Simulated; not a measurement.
Relaxation path of HfCl3(OH) (intended: SMILES [OH][Hf]([Cl])([Cl])[Cl]) (torsions set: Cl2-Hf1-O5-H6 = 60 deg). Level of theory: PBE/def2-TZVP with def2 ECPs, restricted.

SMILES: [OH][Hf]([Cl])([Cl])[Cl]
```xyz
6

Hf     0.2846    -0.0863     0.0900
Cl     2.2368     0.7832    -0.6045
Cl     0.6695    -0.8713     2.1532
Cl    -0.0958    -1.9183    -1.1520
O     -1.2984     0.8383     0.1108
H     -1.7966     1.2545    -0.5977
```
Charge 0, spin multiplicity 1.

Energy above the end point at the optimiser's evaluations (trial steps that it rejected included):

```tsv
evaluation	kcal/mol
1	15.01
2	1.92
3	0.93
4	0.60
5	0.65
6	0.37
7	0.16
8	0.02
9	0.00
10	0.02
11	0.00
12	0.00
13	0.00
14	0.00
```

Distances along the way (Å):

| evaluation | Hf1–Cl3 | Hf1–Cl4 | Hf1–Cl2 |
|---|---|---|---|
| 1 | 2.24 | 2.25 | 2.25 |
| 3 | 2.35 | 2.34 | 2.35 |
| 6 | 2.35 | 2.35 | 2.35 |
| 8 | 2.35 | 2.35 | 2.35 |
| 11 | 2.35 | 2.35 | 2.35 |
| 14 | 2.35 | 2.35 | 2.35 |

Outcome: the intended bonds are there; minimum (C3v). Spin–orbit coupling is left out, which matters for heavy atoms.
